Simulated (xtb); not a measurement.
xtb input (GFN2-xTB):

```bash
xtb mol.xyz --gfn 2 --sp --chrg 0 --uhf 1
```
mol.xyz:
```
13

C     -2.19612626     0.08594078    -0.17605914
C     -0.71446741     0.12787601    -0.03325558
C      0.10758701     1.12725422     0.28065027
C      1.51335317     0.76063613     0.31843178
C      1.58280532    -0.54660685     0.01036736
C      0.19468454    -1.07497004    -0.24100380
H     -2.64253030    -0.63160156     0.51874751
H     -2.49002309    -0.22227926    -1.18379172
H     -2.63311350     1.06429958     0.02001292
H      2.33283921     1.42287766     0.55105359
H      2.47722187    -1.14908375    -0.05436082
H     -0.06201741    -1.88731285     0.44868943
H      0.09060503    -1.47768127    -1.25513624
```

Output:

```
           -------------------------------------------------
          |                Calculation Setup                |
           -------------------------------------------------

           -------------------------------------------------
          |                 G F N 2 - x T B                 |
           -------------------------------------------------

        Reference                      10.1021/acs.jctc.8b01176
      * Hamiltonian:
        H0-scaling (s, p, d)           1.850000    2.230000    2.230000
        zeta-weighting                 0.500000
      * Dispersion:
        s8                             2.700000
        a1                             0.520000
        a2                             5.000000
        s9                             5.000000
      * Repulsion:
        kExp                           1.500000    1.000000
        rExp                           1.000000
      * Coulomb:
        alpha                          2.000000
        third order                    shell-resolved
        anisotropic                    true
        a3                             3.000000
        a5                             4.000000
        cn-shift                       1.200000
        cn-exp                         4.000000
        max-rad                        5.000000

          ...................................................
          :                      SETUP                      :
          :.................................................:
          :  # basis functions                  31          :
          :  # atomic orbitals                  31          :
          :  # shells                           19          :
          :  # electrons                        31          :
          :  max. iterations                   250          :
          :  Hamiltonian                  GFN2-xTB          :
          :  restarted?                      false          :
          :  GBSA solvation                  false          :
          :  PC potential                    false          :
          :  electronic temp.          300.0000000     K    :
          :  accuracy                    1.0000000          :
          :  -> integral cutoff          0.2500000E+02      :
          :  -> integral neglect         0.1000000E-07      :
          :  -> SCF convergence          0.1000000E-05 Eh   :
          :  -> wf. convergence          0.1000000E-03 e    :
          :  Broyden damping             0.4000000          :
          :  net charge                          0          :
          :  unpaired electrons                  1          :
          ...................................................

 iter      E             dE          RMSdq      gap      omega  full diag
   1    -16.5341325 -0.165341E+02  0.401E+00    2.56       0.0  T
   2    -16.5458178 -0.116853E-01  0.241E+00    2.23       1.0  T
   3    -16.5282016  0.176162E-01  0.133E+00    2.91       1.0  T
   4    -16.5490937 -0.208921E-01  0.348E-01    2.42       1.0  T
   5    -16.5499580 -0.864285E-03  0.840E-02    2.46       1.0  T
   6    -16.5499854 -0.274723E-04  0.591E-02    2.47       1.0  T
   7    -16.5500013 -0.158909E-04  0.267E-02    2.47       1.0  T
   8    -16.5500031 -0.172570E-05  0.511E-03    2.47       5.4  T
   9    -16.5500032 -0.945702E-07  0.211E-03    2.47      13.1  T
  10    -16.5500032 -0.121600E-07  0.283E-04    2.47      98.1  T
  11    -16.5500032 -0.808988E-10  0.143E-04    2.47     194.1  T

   *** convergence criteria satisfied after 11 iterations ***

         #    Occupation            Energy/Eh            Energy/eV
      -------------------------------------------------------------
         1        2.0000           -0.6412958             -17.4505
       ...           ...                  ...                  ...
        10        2.0000           -0.4747220             -12.9178
        11        2.0000           -0.4527657             -12.3204
        12        2.0000           -0.4475692             -12.1790
        13        2.0000           -0.4320663             -11.7571
        14        2.0000           -0.4198328             -11.4242
        15        2.0000           -0.3646554              -9.9228
        16        1.0000           -0.3204634              -8.7203 (HOMO)
        17                         -0.2297924              -6.2530 (LUMO)
        18                         -0.1356303              -3.6907
        19                          0.0752950               2.0489
        20                          0.1011744               2.7531
        21                          0.1140068               3.1023
       ...                                ...                  ...
        31                          0.6722228              18.2921
      -------------------------------------------------------------
                  HL-Gap            0.0906710 Eh            2.4673 eV
             Fermi-level           -0.3088437 Eh           -8.4041 eV

 SCC (total)                   0 d,  0 h,  0 min,  0.005 sec
 SCC setup                      ...        0 min,  0.000 sec (  1.396%)
 Dispersion                     ...        0 min,  0.000 sec (  0.994%)
 classical contributions        ...        0 min,  0.000 sec (  0.316%)
 integral evaluation            ...        0 min,  0.001 sec ( 12.240%)
 iterations                     ...        0 min,  0.002 sec ( 44.651%)
 molecular gradient             ...        0 min,  0.002 sec ( 38.299%)
 printout                       ...        0 min,  0.000 sec (  1.971%)

         :::::::::::::::::::::::::::::::::::::::::::::::::::::
         ::                     SUMMARY                     ::
         :::::::::::::::::::::::::::::::::::::::::::::::::::::
         :: total energy             -16.268080627103 Eh    ::
         :: gradient norm              0.018381018066 Eh/a0 ::
         :: HOMO-LUMO gap              2.467283841899 eV    ::
         ::.................................................::
         :: SCC energy               -16.549996568381 Eh    ::
         :: -> isotropic ES            0.002518579768 Eh    ::
         :: -> anisotropic ES          0.003523529362 Eh    ::
         :: -> anisotropic XC          0.011300954247 Eh    ::
         :: -> dispersion             -0.007825678069 Eh    ::
         :: repulsion energy           0.281915941278 Eh    ::
         :: add. restraining           0.000000000000 Eh    ::
         :: total charge              -0.000000000000 e     ::
         :::::::::::::::::::::::::::::::::::::::::::::::::::::

           -------------------------------------------------
          |                Property Printout                |
           -------------------------------------------------

    * Orbital Energies and Occupations

         #    Occupation            Energy/Eh            Energy/eV
      -------------------------------------------------------------
         1        2.0000           -0.6412958             -17.4505
       ...           ...                  ...                  ...
         4        2.0000           -0.5814352             -15.8217
         5        2.0000           -0.5422285             -14.7548
         6        2.0000           -0.5229246             -14.2295
         7        2.0000           -0.5081387             -13.8272
         8        2.0000           -0.5079766             -13.8227
         9        2.0000           -0.4761947             -12.9579
        10        2.0000           -0.4747220             -12.9178
        11        2.0000           -0.4527657             -12.3204
        12        2.0000           -0.4475692             -12.1790
        13        2.0000           -0.4320663             -11.7571
        14        2.0000           -0.4198328             -11.4242
        15        2.0000           -0.3646554              -9.9228
        16        1.0000           -0.3204634              -8.7203 (HOMO)
        17                         -0.2297924              -6.2530 (LUMO)
        18                         -0.1356303              -3.6907
        19                          0.0752950               2.0489
        20                          0.1011744               2.7531
        21                          0.1140068               3.1023
        22                          0.1638827               4.4595
        23                          0.1863835               5.0718
        24                          0.1990681               5.4169
        25                          0.2038389               5.5467
        26                          0.2224700               6.0537
        27                          0.2312674               6.2931
       ...                                ...                  ...
        31                          0.6722228              18.2921
      -------------------------------------------------------------
                  HL-Gap            0.0906710 Eh            2.4673 eV
             Fermi-level           -0.3088437 Eh           -8.4041 eV

     #   Z          covCN         q      C6AA      α(0)
     1   6 C        3.752    -0.101    22.481     6.762
     2   6 C        2.985     0.008    27.833     8.654
     3   6 C        2.132    -0.088    33.174     9.309
     4   6 C        2.959    -0.027    28.678     8.784
     5   6 C        2.993    -0.049    29.212     8.866
     6   6 C        3.918    -0.055    21.504     6.591
     7   1 H        0.924     0.042     2.428     2.437
     8   1 H        0.924     0.042     2.428     2.437
     9   1 H        0.925     0.047     2.354     2.399
    10   1 H        0.926     0.034     2.526     2.485
    11   1 H        0.926     0.029     2.604     2.523
    12   1 H        0.924     0.059     2.206     2.323
    13   1 H        0.924     0.059     2.206     2.323

 Mol. C6AA /au·bohr⁶  :       1759.754874
 Mol. C8AA /au·bohr⁸  :      42041.814513
 Mol. α(0) /au        :         65.892556

Wiberg/Mayer (AO) data.
largest (>0.10) Wiberg bond orders for each atom

 ---------------------------------------------------------------------------
     #   Z sym  total        # sym  WBO       # sym  WBO       # sym  WBO
 ---------------------------------------------------------------------------
     1   6 C    3.997 --     2 C    1.036     9 H    0.983     7 H    0.971
                             8 H    0.971
     2   6 C    3.978 --     3 C    1.820     1 C    1.036     6 C    0.957
                             5 C    0.122
     3   6 C    3.197 --     2 C    1.820     4 C    1.148
     4   6 C    3.986 --     5 C    1.792     3 C    1.148    10 H    0.971
     5   6 C    3.983 --     4 C    1.792     6 C    1.032    11 H    0.968
                             2 C    0.122
     6   6 C    3.991 --     5 C    1.032     2 C    0.957    13 H    0.938
                            12 H    0.938
     7   1 H    0.998 --     1 C    0.971
     8   1 H    0.998 --     1 C    0.971
     9   1 H    0.997 --     1 C    0.983
    10   1 H    0.999 --     4 C    0.971
    11   1 H    0.999 --     5 C    0.968
    12   1 H    0.996 --     6 C    0.938
    13   1 H    0.996 --     6 C    0.938
 ---------------------------------------------------------------------------

Topologies differ in total number of bonds
Writing topology from bond orders to xtbtopo.mol

molecular dipole:
                 x           y           z       tot (Debye)
 q only:       -0.207      -0.397      -0.114
   full:       -0.178      -0.627      -0.167       1.709
molecular quadrupole (traceless):
                xx          xy          yy          xz          yz          zz
 q only:        1.174       0.114      -0.200       0.226       0.214      -0.974
  q+dip:        2.176       0.853       0.332       0.647       0.821      -2.508
   full:        1.618       0.438      -0.286       0.380       0.317      -1.332

           -------------------------------------------------
Note: The following floating-point exceptions are signalling: IEEE_UNDERFLOW_FLAG IEEE_DENORMAL
normal termination of xtb
          | TOTAL ENERGY              -16.268080627103 Eh   |
          | GRADIENT NORM               0.018381018066 Eh/α |
          | HOMO-LUMO GAP               2.467283841899 eV   |
           -------------------------------------------------

------------------------------------------------------------------------
------------------------------------------------------------------------
 total:
 SCF:
```
